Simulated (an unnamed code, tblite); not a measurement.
Cost and result up the ladder for [Cu(CO)4]+ (CuC4O4⁺) (9 atoms). Total charge 1; singlet. Geometry: PBE0-D4/def2-SVP.

```xyz
9

Cu    0.0033   -0.0002    0.0009
C    -1.2501    1.1043    1.1011
O    -1.9573    1.7217    1.7127
C     1.6406    1.0674   -0.4178
O     2.5574    1.6678   -0.6510
C    -0.9034   -0.5295   -1.7010
O    -1.4122   -0.8272   -2.6538
C     0.5167   -1.6416    1.0202
O     0.8051   -2.5629    1.5888
```

The unnamed code on 4 threads of Arm Neoverse N1 on a shared host; xTB runs through tblite. Times are rough, summed over both states, and most runs start from the orbitals of an earlier one. ωB97M-V/def2-TZVP serves as the yardstick here, not as an exact answer. Differences are given only for rows in sets of like size (and for xTB, whose basis is part of the method), since another set adds its own error. The other state is a doublet.

The xTB rows come from tblite. Correlated methods freeze 17 core orbitals. The rows differ in basis, and correlated rows in double-zeta sets carry the largest basis error. HOMO above LUMO, or a gap near zero within one spin, warns that the state may not be the lowest or that an electron is smeared out.

Correlated methods converge slowly with the basis, most of all in double-zeta sets.

Raw xTB energies of ions are shifted by several eV.

| level | functions | wall time |
| --- | --- | --- |
| GFN1-xTB | 41 | – |
| GFN2-xTB | 41 | – |
| PBE-D4/def2-TZVP | 293 | 18 s |
| ωB97M-V/def2-TZVP | 293 | 2 min |
| CCSD(T)/def2-SVP | 143 | 6 min |

Estimate what each level gives for the vertical IE (eV).


```
            level  vertical IE (eV)  difference from ωB97M-V/def2-TZVP (eV)                                     remarks
         GFN1-xTB             20.03                                    4.29                                           –
         GFN2-xTB             19.42                                    3.68                                           –
 PBE-D4/def2-TZVP             15.89                                    0.14  gap within one spin near zero (+2 doublet)
ωB97M-V/def2-TZVP             15.74                                    0.00                                           –
 CCSD(T)/def2-SVP             15.36                                       –                                           –
```
